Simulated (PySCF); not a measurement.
Property card for `CC(C)(C)N1[SiH2]N[SiH2]N[SiH2]1`

C₄H₁₇N₃Si₃.
Bonds: C1–C2, C2–C3, C2–C4, C2–N5, N5–Si6, Si6–N7, N7–Si8, Si8–N9, N9–Si10, N5–Si10. Hydrogens: H11, H12, H13 on C1; H14, H15, H16 on C3; H17, H18, H19 on C4; H20, H21 on Si6; H22 on N7; H23, H24 on Si8; H25 on N9; H26, H27 on Si10.

From PBE0-D3(BJ)/def2-SVP geometry optimisation, gas phase (PySCF):

```yaml
Point_group: C1
Rotational_constants_A_B_C: 1.529, 0.603, 0.505 GHz
```

**CAM-B3LYP/pcSseg-1 ground state and GIAO shieldings, non-relativistic (PySCF)**

```yaml
Dipole_moment: 0.80 D
HOMO_energy: -7.98 eV
LUMO_energy: 1.66 eV
HOMO–LUMO_gap: 9.64 eV
13C_chemical_shifts_computed_TMS_as_zero_by_class: 52.4 (C2), 32.6 (C1/C3/C4) ppm
1H_chemical_shifts_computed_TMS_as_zero_by_class: 5.08 (H20/H21/H26/H27), 5.05 (H23/H24), 1.28 (H11/H12/H13/H14/H15/H16/H17/H18/H19), 0.74 (H22/H25) ppm
Isotropic_shieldings_of_nuclei_other_than_C_and_H_by_class: 193 (N5), 232 (N7/N9), 380 (Si8), 386 (Si6/Si10) ppm
```

Monoisotopic mass (most abundant isotopes): 191.0730 u.

With B = h/(8π²I), that is 505.379 GHz u Å² over I, the principal moments of inertia are 330.6, 837.9 and 999.9 u Å² (most abundant isotopes); the inertial defect Ic − Ia − Ib is -168.6 u Å² (zero for a rigid planar frame, negative otherwise). The dipole matches unit charges of opposite sign 0.17 Å apart (1 e·Å = 4.8032 D). The rotational constants make it an asymmetric top with κ = (2B − A − C)/(A − C) = -0.81, nearer the prolate limit (−1).

 NMR classes are plain means over equivalent atoms (diastereotopic ones count apart unless rotation or inversion swaps them), as if these changed places fast; in this geometry the members of some classes differ.

One conformer stands for the species.

Wall times with 27 atoms in the input: CAM-B3LYP/pcSseg-1 NMR shielding, 5.3 min; PBE0-D3(BJ)/def2-SVP geometry optimisation, 21 min. They ran on one thread of Intel Xeon at 2.5 GHz. Each time covers all that its run computed. The hosts were shared, so the times are rough.
